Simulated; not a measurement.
Polarisabilities and homonuclear dispersion coefficients (atomic units). Level of theory: non-relativistic Kohn-Sham, LDA (Slater exchange, Perdew-Wang correlation), spin-polarised, spherical densities, point nucleus; open shells are filled with parallel spins first (a radial shooting solver on a logarithmic mesh with Libxc functionals). Response by self-consistent Sternheimer equations with the Hartree and adiabatic LDA kernel. For heavy and open-shell atoms this level of theory can miss by tens of per cent. "Uncoupled" leaves out the induced potential. Quadrupole and octupole values are given only where no p, d or f shell is open. The Sternheimer factor gamma scales a distant field gradient at the nucleus by 1 - gamma.

| species | configuration | alpha1 (bohr^3) | alpha1, uncoupled | alpha2 (bohr^5) | alpha3 (bohr^7) | C6 | C8 | Sternheimer gamma | recommended alpha1 |
|---|---|---|---|---|---|---|---|---|---|
| Ar | [Ar] | 12.00 | 17.97 | 61.57 | 692.1 | 70.49 | 1906 | -32.9 | 11.083 +/- 0.007 |
| Ne | [Ne] | 3.052 | 3.483 | 9.680 | 65.24 | 7.396 | 114.8 | -10.3 | 2.6611 +/- 3e-05 |
| Be3+ | 1s1 | 0.01896 | 0.01891 | 0.004252 | 0.002468 | 0.001764 | 0.002255 | 0.0864 | - |
| Sc | [Ar] 3d1 4s2 | 116.8 | 225.0 | - | - | 1431 | - | - | 97 +/- 10 |
| Ga2+ | [Ar] 3d10 4s1 | 9.440 | 12.91 | 25.35 | 151.3 | 29.00 | 490.5 | -8.07 | - |
| Co | [Ar] 3d7 4s2 | 51.55 | 94.07 | - | - | 430.0 | - | - | 55 +/- 4 |
| S+ | [Ne] 3s2 3p3 | 11.01 | 17.66 | - | - | 54.22 | - | - | - |

Recommended values: Schwerdtfeger and Nagle, table of static dipole polarisabilities (2023 update), measured or computed.

Timing: 7 timed runs behind this took 0.06 to 0.71 s of wall time each (median 0.43 s), on one thread (processor not recorded).
